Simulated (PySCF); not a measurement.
Species: C₂H₅GeN₂P.
Structure used (PBE0-D3(BJ)/def2-SVP), in Å, numbered top down from 1:
```xyz
11
C2H5GeN2P angstrom
N      0.8767   -2.7201   -0.7377
C      1.3342   -1.7298   -0.3456
C      1.9168   -0.4743    0.1075
N      1.2892    0.5987    0.3287
Ge    -0.5569    0.8786    0.1446
P     -1.8383   -1.0095    0.6083
H      3.0140   -0.5175    0.2376
H     -0.8713    1.9516    1.1968
H     -0.7169    1.4527   -1.2749
H     -1.9402   -1.4221   -0.7526
H     -3.0299   -0.2176    0.5595
```

The closed-shell ground state was solved at several levels (PySCF, density fitting, gas phase). Relativistic effects, spin–orbit coupling among them, are left out although an element past zinc is present.

```json
{"level": "wB97X-D/pcSseg-1", "basis functions": "158", "HOMO (eV)": "-9.48", "LUMO (eV)": "-0.60", "gap (eV)": "8.88", "dipole (D)": "1.95"}
{"level": "PBE0/pcSseg-2", "basis functions": "320", "HOMO (eV)": "-7.64", "LUMO (eV)": "-2.42", "gap (eV)": "5.22", "dipole (D)": "1.87"}
{"level": "PBE/pcSseg-1", "basis functions": "158", "HOMO (eV)": "-6.37", "LUMO (eV)": "-3.37", "gap (eV)": "3.00", "dipole (D)": "1.85"}
{"level": "PBE0/def2-SVPD", "basis functions": "182", "HOMO (eV)": "-7.63", "LUMO (eV)": "-2.44", "gap (eV)": "5.19", "dipole (D)": "1.80"}
{"level": "PBE0/def2-SVP", "basis functions": "131", "HOMO (eV)": "-7.54", "LUMO (eV)": "-2.26", "gap (eV)": "5.28", "dipole (D)": "1.82"}
{"level": "CAM-B3LYP/def2-SVPD", "basis functions": "182", "HOMO (eV)": "-8.89", "LUMO (eV)": "-1.26", "gap (eV)": "7.63", "dipole (D)": "1.79"}
{"level": "HF/pcSseg-1", "basis functions": "158", "HOMO (eV)": "-10.28", "LUMO (eV)": "1.59", "gap (eV)": "11.87", "dipole (D)": "1.95"}
{"level": "PBE0/cc-pVDZ", "basis functions": "126", "HOMO (eV)": "-7.48", "LUMO (eV)": "-2.16", "gap (eV)": "5.32", "dipole (D)": "1.82"}
{"level": "PBE0/STO-3G", "basis functions": "52", "HOMO (eV)": "-4.61", "LUMO (eV)": "1.09", "gap (eV)": "5.70", "dipole (D)": "2.23"}
{"level": "wB97X-D/def2-SVPD", "basis functions": "182", "HOMO (eV)": "-9.43", "LUMO (eV)": "-0.63", "gap (eV)": "8.80", "dipole (D)": "1.84"}
{"level": "BHandHLYP/pcSseg-1", "basis functions": "158", "HOMO (eV)": "-8.70", "LUMO (eV)": "-1.23", "gap (eV)": "7.47", "dipole (D)": "1.88"}
{"level": "LC-wPBE/def2-SVPD", "basis functions": "182", "HOMO (eV)": "-10.21", "LUMO (eV)": "-0.09", "gap (eV)": "10.12", "dipole (D)": "1.86"}
{"level": "B3LYP/def2-SVPD", "basis functions": "182", "HOMO (eV)": "-7.40", "LUMO (eV)": "-2.65", "gap (eV)": "4.75", "dipole (D)": "1.74"}
```

Question: Estimate the row for B97-D/pcSseg-1, a basis of 158 functions; the other rows only guide the guess.

Answer: HOMO -6.37 eV, LUMO -3.29 eV, gap 3.08 eV, dipole 1.80 D.

Question: Over all these levels, which gives the widest orbital gap and which the narrowest?

Answer: HF/pcSseg-1 (Hartree–Fock, all exact exchange) has the widest, 11.87 eV, and PBE/pcSseg-1 (GGA) the narrowest, 3.00 eV. The two share the basis. From the narrowest to the widest the HOMO moves by -3.91 eV and the LUMO by +4.96 eV.

Question: How much does the basis alone move the frontier levels among the 5 PBE0 rows?

Answer: The HOMO by 3.03 eV and the LUMO by 3.53 eV. By rising basis size (HOMO, LUMO in eV): STO-3G -4.61, 1.09; cc-pVDZ -7.48, -2.16; def2-SVP -7.54, -2.26; def2-SVPD -7.63, -2.44; pcSseg-2 -7.64, -2.42.

Question: In the pcSseg-1 basis, how does the gap go with the fixed share of exact exchange?

Answer: PBE (0 %) 3.00 eV; B97-D (0 %) 3.08 eV; BHandHLYP (50 %) 7.47 eV; HF (100 %) 11.87 eV. Each rise in the share widens the gap here.

Question: How far do the dipole and the HOMO energy spread over the levels?

Answer: The dipole runs from 1.74 to 2.23 D (mean 1.87 D) and the HOMO from -10.28 to -4.61 eV.

One conformer stands for the species.

Cost: 14 timed runs behind this (inputs of 11 atoms) took 5 s to 3.1 min of wall time each (median 23 s), on one thread of Arm Neoverse V1. Of these: PBE0/STO-3G NMR shielding, 5 s; BHandHLYP/pcSseg-1 NMR shielding, 15 s; wB97X-D/pcSseg-1 NMR shielding, 21 s; PBE0/pcSseg-2 NMR shielding, 57 s; TDDFT PBE0/def2-SVPD, 1.8 min; TDDFT LC-wPBE/def2-SVPD, 3.1 min. This isn't a like-for-like benchmark. The hosts were shared, so the times are rough.
